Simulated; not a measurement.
Input (wB97X-V/def2-TZVP):

Input:
```yaml
crystal:
  periodic: [false, false, false]
  atoms:
    - {symbol: In, position_ang: [0.00000000, 0.00000000, 0.00000000]}
    - {symbol: F, position_ang: [-0.00000000, -0.00000000, -1.85519970]}
    - {symbol: F, position_ang: [0.00000000, 0.00000000, 1.85519970]}
basis:
  gaussian:
    orbitals: def2-TZVP
hamiltonian:
  xc: {name: wB97X-V}
total_charge: 1
relax: {f_tol: 0.003, max_steps: 100}
```

Output:

```
Functional definition: wB97X-V
integrals: 0.05 GiB planned
764 factors; their error is unknown
integrals: 0.08 GiB planned
185 factors; integrals over basis functions are off by at most 1.4e-5 eV
mean field: 0.43 GiB planned
mean field evaluation 1: about -10583.6580 eV, gradient 1.1e2 eV
mean field evaluation 2: about -10556.7263 eV, gradient 1.7e2 eV
mean field evaluation 4: about -10599.5977 eV, gradient 2.1e0 eV
mean field evaluation 8: about -10599.6068 eV, gradient 2.4e-2 eV
mean field evaluation 16: about -10599.6489 eV, gradient 3.6e-6 eV
mean field -10599.64894253 eV, -389.5299139379 hartree, gradient 3.5e-6 eV, S^2 0.000000; 0 other end points of the search recorded, 0 dependent functions left out
the calculation of the forces begins
reference -10599.64894048 eV, -389.5299138625 hartree; 19, 19 occupied and 93, 93 virtual orbitals, 764 factors
relax step   1: F+E_penalty+E_count = -10599.64894253 eV  Δ(F+E_penalty+E_count) = +0.000e0 eV  max|allowed force component| = 3.904e-1 eV/Å  Δτ_max = 0.0000 Å  (30 SCF iters, accepted)
these checks for a lower state are left out or cut short: starts, cluster_reference, orbital_swaps, neighbouring_geometries, increment
integrals: 0.05 GiB planned
764 factors; their error is unknown
integrals: 0.08 GiB planned
185 factors; integrals over basis functions are off by at most 1.4e-5 eV
mean field: 0.43 GiB planned
mean field -10599.65391027 eV, -389.5300964988 hartree, gradient 1.5e-5 eV, S^2 0.000000; 0 other end points of the search recorded, 0 dependent functions left out
the calculation of the forces begins
reference -10599.65390821 eV, -389.5300964232 hartree; 19, 19 occupied and 93, 93 virtual orbitals, 764 factors
relax step   2: F+E_penalty+E_count = -10599.65391027 eV  Δ(F+E_penalty+E_count) = -4.968e-3 eV  max|allowed force component| = 6.115e-2 eV/Å  Δτ_max = 0.0109 Å  (34 SCF iters, accepted)
these checks for a lower state are left out or cut short: starts, cluster_reference, orbital_swaps, neighbouring_geometries, increment
integrals: 0.05 GiB planned
764 factors; their error is unknown
integrals: 0.08 GiB planned
185 factors; integrals over basis functions are off by at most 1.4e-5 eV
mean field: 0.43 GiB planned
mean field evaluation 32: about -10599.6540 eV, gradient 1.5e-5 eV
mean field -10599.65403037 eV, -389.5301009125 hartree, gradient 1.5e-5 eV, S^2 0.000000; 0 other end points of the search recorded, 0 dependent functions left out
the calculation of the forces begins
reference -10599.65402831 eV, -389.5301008369 hartree; 19, 19 occupied and 93, 93 virtual orbitals, 764 factors
relax step   3: F+E_penalty+E_count = -10599.65403037 eV  Δ(F+E_penalty+E_count) = -1.201e-4 eV  max|allowed force component| = 8.536e-4 eV/Å  Δτ_max = 0.0020 Å  (34 SCF iters, accepted)
integrals: 0.05 GiB planned
764 factors; their error is unknown
integrals: 0.08 GiB planned
185 factors; integrals over basis functions are off by at most 1.4e-5 eV
mean field: 0.43 GiB planned
mean field -10599.65403037 eV, -389.5301009125 hartree, gradient 1.7e-5 eV, S^2 0.000000; 1 other end points of the search recorded, 0 dependent functions left out
the calculation of the forces begins
reference -10599.65402831 eV, -389.5301008369 hartree; 19, 19 occupied and 93, 93 virtual orbitals, 764 factors
Total energy: -10599.65402831 eV, -389.5301008369 hartree
Atom 0 at    -0.000000    -0.000000     0.000000 Å, force    -0.000000    -0.000000    -0.000000 eV/Å
Atom 1 at     0.000000     0.000000    -1.842285 Å, force    -0.000000     0.000000    -0.000854 eV/Å
Atom 2 at     0.000000     0.000000     1.842285 Å, force    -0.000000    -0.000000     0.000854 eV/Å
Dipole moment:     0.000000    -0.000000    -0.000000 e Å
```

It need not be the lowest isomer of its formula.
